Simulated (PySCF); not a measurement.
# A ladder of Hamiltonians for Cm⁸⁶⁺ (curium, charge +86)

Occupied: 1s1/2, 2s1/2, 2p1/2, 2p3/2. Hartree-Fock calculated with PySCF 2.14 in an even-tempered Gaussian basis (18 s from 28 bohr⁻², ratio 2.3; 16 p from 33 bohr⁻², ratio 2.3), Gaussian nucleus throughout. NR is non-relativistic, sf-X2C the spin-free one-electron X2C Hamiltonian, X2C adds the bare one-electron spin-orbit term, X2C-SNSO screens it by Boettger's factors, DC is four-component Dirac-Coulomb, and the Gaunt term is added at first order (total energies over the DC spinors, levels after relaxing the spinors in that mean field). QED terms are absent. Levels marked empty are virtual spinors of this ion.

```
Hamiltonian  E (hartree)  E − E(DC) (hartree)  CPU seconds
         NR  -17604.0166            2486.0222          0.6
     sf-X2C  -19985.7646             104.2742         0.39
        X2C  -20078.7979              11.2408         0.42
   X2C-SNSO  -20074.3474              15.6913         0.45
         DC  -20090.0388               0.0000           33
   DC+Gaunt  -20055.6463              34.3924           55
```

```json
{"level (eV)": "1s1/2", "NR": "-119204.5", "sf-X2C": "-138369.7", "X2C": "-138288.9", "X2C-SNSO": "-138292.8", "DC": "-138518.1", "DC+Gaunt": "-137947.6"}
{"level (eV)": "2s1/2", "NR": "-27697.3", "sf-X2C": "-33415.9", "X2C": "-33395.4", "X2C-SNSO": "-33396.4", "DC": "-33435.5", "DC+Gaunt": "-33366.7"}
{"level (eV)": "2p1/2", "NR": "-27193.8", "sf-X2C": "-29017.4", "X2C": "-32766.7", "X2C-SNSO": "-32660.0", "DC": "-32700.7", "DC+Gaunt": "-32581.2"}
{"level (eV)": "2p3/2", "NR": "-27193.8", "sf-X2C": "-29017.4", "X2C": "-27755.3", "X2C-SNSO": "-27779.4", "DC": "-27802.0", "DC+Gaunt": "-27732.3"}
{"level (eV)": "3s1/2 (empty)", "NR": "-11743.0", "sf-X2C": "-13571.0", "X2C": "-13567.3", "X2C-SNSO": "-13567.5", "DC": "-13577.0", "DC+Gaunt": "-13558.3"}
{"level (eV)": "3p1/2 (empty)", "NR": "-11568.7", "sf-X2C": "-12322.1", "X2C": "-13346.9", "X2C-SNSO": "-13318.4", "DC": "-13329.4", "DC+Gaunt": "-13298.4"}
{"level (eV)": "3p3/2 (empty)", "NR": "-11568.7", "sf-X2C": "-12322.1", "X2C": "-11966.0", "X2C-SNSO": "-11972.9", "DC": "-11977.8", "DC+Gaunt": "-11959.4"}
```

```csv
interval (eV),sf-X2C,X2C,X2C-SNSO,DC,DC+Gaunt
2p3/2 − 2p1/2,-6.806e-11,5011,4881,4899,4849
3p3/2 − 3p1/2,9.466e-10,1381,1346,1352,1339
```

Weight of the small component: 1s1/2 0.141, 2s1/2 0.0343, 2p1/2 0.0343, 2p3/2 0.0288, 3s1/2 0.0136, 3p1/2 0.0135, 3p3/2 0.0121.

Koopmans' value for the highest occupied level at DC+Gaunt: 27732.3 eV, against an ionisation energy of 27740 ± 240 eV (theoretical estimate listed by NIST; NIST Atomic Spectra Database, ionization energies); the former lacks relaxation, correlation, QED and recoil.

The whole ladder took 100 s of wall time on 1 thread of Intel(R) Xeon(R) Platinum 8259CL CPU @ 2.50GHz (shared host), launched as `OMP_NUM_THREADS=1 python relrun2.py TASK.json OUT` (a driver that calls PySCF for each Hamiltonian).
